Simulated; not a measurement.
Values are calculated unless marked as measured or tabulated.
Species: Ta58+. Configuration: [Ne] 3s2 3p2 4f1 (not the ground configuration). Code: a radial shooting solver on a logarithmic mesh with Libxc functionals. Model: Dirac Kohn-Sham, PBEsol, spin-unpolarised, spherical densities, finite nucleus; open shells fill j = l - 1/2 first; Fermi nuclear charge, rms radius 5.3507 fm.

Normalised radial functions P(r) = r R(r) (large component), r in bohr:

| r | 2p1/2 |
|---|---|
| 0.002165 | 0.1472 |
| 0.002731 | 0.1946 |
| 0.003444 | 0.2592 |
| 0.004309 | 0.3439 |
| 0.005434 | 0.4629 |
| 0.006853 | 0.6239 |
| 0.008573 | 0.8306 |
| 0.01081 | 1.1098 |
| 0.01363 | 1.4649 |
| 0.01706 | 1.8816 |
| 0.02151 | 2.3761 |
| 0.02713 | 2.8950 |
| 0.03394 | 3.3504 |
| 0.0428 | 3.6720 |
| 0.05398 | 3.7244 |
| 0.06753 | 3.4403 |
| 0.08517 | 2.8066 |
| 0.1074 | 1.9603 |
| 0.1344 | 1.1525 |
| 0.1695 | 0.5230 |
| 0.2137 | 0.1746 |
| 0.2674 | 0.0419 |
| 0.3372 | 0.0059 |
| 0.4252 | 0.0005 |
| 0.532 | 0.0000 |
| 0.6709 | 0.0000 |
| 0.8461 | 0.0000 |

2p1/2: eigenvalue -15512.0 eV, 0 radial nodes, <r> = 0.0640 bohr, 90 % of the charge inside 0.106 bohr.

The calculation behind this needed 0.04 s of wall time on one thread (processor not recorded).
